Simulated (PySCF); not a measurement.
From one molecule to another.

First species: tetrahydrothiophene, C4H8S.
SMILES: `C1CCCS1`

Second species: C₃H₁₃NPSi (charge +1).
SMILES: `CC(C)[Si@H]([NH3+])P`

Levels: wB97X-D/def2-SVPD for HOMO energy, LUMO energy, HOMO–LUMO gap, static isotropic polarisability and electronic spatial extent ⟨r²⟩ about the centre of nuclear charge; TDDFT wB97X-D/def2-SVPD for lowest singlet excitation; TDA wB97X-D/def2-SVPD for lowest triplet excitation (Tamm–Dancoff); GFN2-xTB for rotational constant A and rotational constant C. Geometries: GFN2-xTB. Each structure is a single optimised conformer of the isolated species, non-relativistic unless stated. Electronic properties by PySCF.

The conformers computed, where there is a choice (atom-mapped SMILES and torsion angles):
- `[CH3:1][CH:2]([CH3:3])[Si@H:4]([NH3+:5])[PH2:6]`: C1–C2–Si4–N5 68°, H–P6–Si4–C2 -69°, H–P6–Si4–C2 -164°

(1) Which has the higher static isotropic polarisability?

(2) Which has the higher rotational constant A?

(3) Which has the higher S1 energy?

(4) Which of the two has the higher HOMO–LUMO gap, and by how much?

(5) Which has the higher ⟨r²⟩?

(6) Which has the higher LUMO energy?

(7) Which has the higher rotational constant C?

(8) Which has the higher T1 energy?

Answers

(1) The second: 92.4 au against 65.3 au, a difference of 27.1 au.

(2) The first: 6.090 GHz against 2.412 GHz, a difference of 3.678 GHz.

(3) The second: 6.15 eV against 5.25 eV, a difference of 0.90 eV.

(4) The second: 10.52 eV against 10.24 eV, a difference of 0.28 eV.

(5) The second: 1090 bohr² against 494 bohr², a difference of 596 bohr².

(6) The first: 2.24 eV against -3.24 eV, a difference of 5.48 eV.

(7) The first: 2.824 GHz against 1.273 GHz, a difference of 1.551 GHz.

(8) The second: 5.36 eV against 4.85 eV, a difference of 0.51 eV.

On the first: No computed singlet falls in the visible range (750 to 380 nm, 1.65 to 3.26 eV); S1 lies 1.99 eV above its blue end. The polarisability is 9.68 Å³ as a volume (1 au = 0.148185 Å³), or 1.36 au for each of the 48 electrons.

On the second: No computed singlet falls in the visible range (750 to 380 nm, 1.65 to 3.26 eV); S1 lies 2.89 eV above its blue end. The 8 singlets span 6.15 to 8.12 eV, and their oscillator strengths add up to 0.38.

Cost: of two timed runs behind this (TDDFT wB97X-D/def2-SVPD; inputs of 13 to 19 atoms), the shorter needed 21 s of wall time and the longer 90 s, on one thread of Arm Neoverse N1 (where recorded). Some hosts were shared with other jobs.
